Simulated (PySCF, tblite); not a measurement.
Isomers of C8H13P, one GFN2-xTB conformer each. Single-point energies are computed at PBE0/pcSseg-1 (PySCF, gas phase, no added dispersion term), electronic only.

**Question.** Rank them by PBE0/pcSseg-1 energy, lowest first (kcal/mol).
A. `[CH3:1][CH2:2][c:3]1[cH:4][cH:5][p:6]([CH3:7])[c:8]1[CH3:9]` with C1–C2–C3–C4 81°
B. `[CH2:1]=[CH:2][CH:3]1[CH2:4][P:5]([CH:6]2[CH2:7][CH2:8]2)[CH2:9]1` with C1–C2–C3–C4 -126°, C4–P5–C6–C7 -113°, C2–C3–C4–P5 -135°, C3–C4–P5–C6 -85°, P5–C6–C7–C8 -108°, C4–P5–C9–C3 -12°
C. `[CH2:1]=[CH:2][CH2:3][PH:4][C:5]1=[CH:6][CH2:7][CH2:8][CH2:9]1` with C1–C2–C3–P4 113°, C2–C3–P4–C5 -168°, C3–P4–C5–C6 119°, C5–C6–C7–C8 -14°, C6–C7–C8–C9 21°, C7–C8–C9–C5 -21°, P4–C5–C9–C8 -163°
D. `[CH2:1]=[CH:2][C:3]1=[C:4]([CH3:5])[P:6]1[CH:7]([CH3:8])[CH3:9]` with C1–C2–C3–C4 178°, C4–P6–C7–C8 -35°
E. `[CH2:1]=[CH:2][P:3]1[CH2:4][CH2:5][CH:6]=[C:7]1[CH2:8][CH3:9]` with C1–C2–P3–C4 143°, C6–C7–C8–C9 8°, C2–P3–C4–C5 81°, P3–C4–C5–C6 16°, C4–C5–C6–C7 -11°, C2–P3–C7–C6 -90°
F. `[CH3:1][CH2:2][c:3]1[cH:4][pH:5][c:6]([CH2:7][CH3:8])[cH:9]1` with C1–C2–C3–C4 -104°, P5–C6–C7–C8 41°
G. `[CH2:1]=[C:2]([CH3:3])[P:4]1[CH2:5][CH2:6][CH:7]=[C:8]1[CH3:9]` with C1–C2–P4–C5 -96°, C2–P4–C5–C6 79°, P4–C5–C6–C7 25°, C5–C6–C7–C8 -18°, C2–P4–C8–C7 -87°
H. `[CH3:1][C:2]#[C:3][P:4]1[CH2:5][CH2:6][CH2:7][CH2:8][CH2:9]1` with C3–P4–C5–C6 52°, P4–C5–C6–C7 60°, C5–C6–C7–C8 -65°, C6–C7–C8–C9 65°

**Answer.** A (0.0), F (3.3), G (8.2), E (11.2), H (15.8), C (17.3), B (33.2), D (35.7).

As drawn, the highest has a three-membered ring, which the lowest lacks. Neighbours under 2.5 kcal/mol apart (CC#CP1CCCCC1 and C=CCPC1=CCCC1; C=CC1CP(C2CC2)C1 and C=CC1=C(C)P1C(C)C) can change places with a better method, another conformer or zero-point energy. GFN2-xTB itself gives, in the same order: 1.5, 0.0, 10.9, 15.1, 12.1, 15.7, 26.4, 42.3. GFN2-xTB puts CCc1c[pH]c(CC)c1 lowest instead; measured from each level's own lowest isomer, the values differ by up to 6.8 kcal/mol (C=CC1CP(C2CC2)C1: 26.4 against 33.2).

**Question.** Which frontier levels, dipoles and rotational constants go with these structures?

**Answer.** 
```json
{"SMILES": "CCc1ccp(C)c1C", "HOMO (eV, PBE0/pcSseg-1)": "-6.18", "LUMO (eV)": "-0.94", "dipole (D)": "1.30", "A, B, C (MHz)": "2403, 1014, 811.3"}
{"SMILES": "CCc1c[pH]c(CC)c1", "HOMO (eV, PBE0/pcSseg-1)": "-6.32", "LUMO (eV)": "-0.86", "dipole (D)": "1.23", "A, B, C (MHz)": "2645, 813.7, 679.9"}
{"SMILES": "C=C(C)P1CCC=C1C", "HOMO (eV, PBE0/pcSseg-1)": "-6.37", "LUMO (eV)": "0.01", "dipole (D)": "1.22", "A, B, C (MHz)": "1893, 1227, 1013"}
{"SMILES": "C=CP1CCC=C1CC", "HOMO (eV, PBE0/pcSseg-1)": "-6.45", "LUMO (eV)": "-0.31", "dipole (D)": "1.29", "A, B, C (MHz)": "1696, 1174, 824.5"}
{"SMILES": "CC#CP1CCCCC1", "HOMO (eV, PBE0/pcSseg-1)": "-6.26", "LUMO (eV)": "0.52", "dipole (D)": "1.79", "A, B, C (MHz)": "1960, 923.0, 877.0"}
{"SMILES": "C=CCPC1=CCCC1", "HOMO (eV, PBE0/pcSseg-1)": "-6.35", "LUMO (eV)": "0.05", "dipole (D)": "1.36", "A, B, C (MHz)": "3591, 610.1, 597.6"}
{"SMILES": "C=CC1CP(C2CC2)C1", "HOMO (eV, PBE0/pcSseg-1)": "-6.50", "LUMO (eV)": "0.03", "dipole (D)": "1.22", "A, B, C (MHz)": "3694, 678.1, 669.1"}
{"SMILES": "C=CC1=C(C)P1C(C)C", "HOMO (eV, PBE0/pcSseg-1)": "-5.99", "LUMO (eV)": "-1.06", "dipole (D)": "1.78", "A, B, C (MHz)": "1730, 1059, 846.2"}
```

**Question.** What happens when harmonic zero-point energies from GFN2-xTB frequencies are added?

**Answer.** 
```tsv
SMILES	ZPE (kcal/mol)	electronic (kcal/mol)	with ZPE (kcal/mol)
CCc1ccp(C)c1C	115.7	0.0	0.0
CCc1c[pH]c(CC)c1	115.5	3.3	3.1
C=C(C)P1CCC=C1C	115.6	8.2	8.1
C=CP1CCC=C1CC	115.9	11.2	11.4
CC#CP1CCCCC1	117.0	15.8	17.1
C=CCPC1=CCCC1	115.2	17.3	16.8
C=CC1CP(C2CC2)C1	116.2	33.2	33.8
C=CC1=C(C)P1C(C)C	114.5	35.7	34.5
```

The zero-point energies span 2.5 kcal/mol. The lowest isomer stays, but the order above it changes.

Wall times with 22 atoms in the input, where recorded: PBE0/pcSseg-1 NMR shielding in PySCF (8 runs), 44 s to 2.6 min each. They ran on one thread of Arm Neoverse V1 or Arm Neoverse V2 (where recorded). Each time covers all that its run computed. Some hosts were shared with other jobs.
